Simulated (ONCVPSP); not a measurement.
# Plane-wave convergence, ONCV potential for Ta (Z = 73)

Ta (Z = 73), optimised norm-conserving Vanderbilt (ONCV), made with ONCVPSP 4.0.1 (LDA (Perdew-Zunger), scalar-relativistic). Core [Kr] 4d10 4f14, reference 5s2 5p6 5d3 (charge +2). Waves: 5s: rc 1.80 bohr, ncon 4, nbas 7, qcut 5.1 1/bohr, 1 projector; 5p: rc 1.70 bohr, ncon 4, nbas 7, qcut 6.9 1/bohr, 3 projectors, debl 2.4 Ha; 5d: rc 2.20 bohr, ncon 4, nbas 8, qcut 8.5 1/bohr, 2 projectors, debl 2.4 Ha. Local part: polynomial inside 1.30 bohr (lpopt 5, dvloc0 -2.5 Ha). Core correction: polynomial model core, fcfact 0.65.

**Question.** For each optimised wave give the share of its norm inside rc, the residual kinetic energy above qcut (Ha) and the cutoffs (Ha) for errors of 10, 1, 0.1 and 0.01 mHa per electron.

**Answer.**

```json
{"wave": "5s", "norm inside rc": "0.958", "residual KE": "5.9e-04", "10 mHa": "5.4", "1 mHa": "11.9", "0.1 mHa": "33.8", "0.01 mHa": "43.3"}
{"wave": "5p", "norm inside rc": "0.832", "residual KE": "3.8e-05", "10 mHa": "7.9", "1 mHa": "17.2", "0.1 mHa": "22.0", "0.01 mHa": "45.6"}
{"wave": "p projector 2", "norm inside rc": "0.047", "residual KE": "4.3e-05", "10 mHa": "7.0", "1 mHa": "15.4", "0.1 mHa": "22.0", "0.01 mHa": "37.7"}
{"wave": "p projector 3", "norm inside rc": "0.060", "residual KE": "2.6e-04", "10 mHa": "9.0", "1 mHa": "20.3", "0.1 mHa": "26.6", "0.01 mHa": "45.6"}
{"wave": "5d", "norm inside rc": "0.667", "residual KE": "3.2e-09", "10 mHa": "10.7", "1 mHa": "15.0", "0.1 mHa": "18.9", "0.01 mHa": "22.6"}
{"wave": "d projector 2", "norm inside rc": "0.133", "residual KE": "1.6e-09", "10 mHa": "11.5", "1 mHa": "15.4", "0.1 mHa": "18.5", "0.01 mHa": "22.1"}
```

The occupied waves need 17 Ha and 34 Ha for 1 and 0.1 mHa. Note: ghosts flagged at negative energy: s at -57.3 eV; no localised positive-energy state flagged. A true bound ghost makes a file unfit for plane-wave use. 3 of 4 tests not solved or not reliable.

The ONCVPSP run behind this needed 3.4 s of wall time on one thread (processor not recorded).
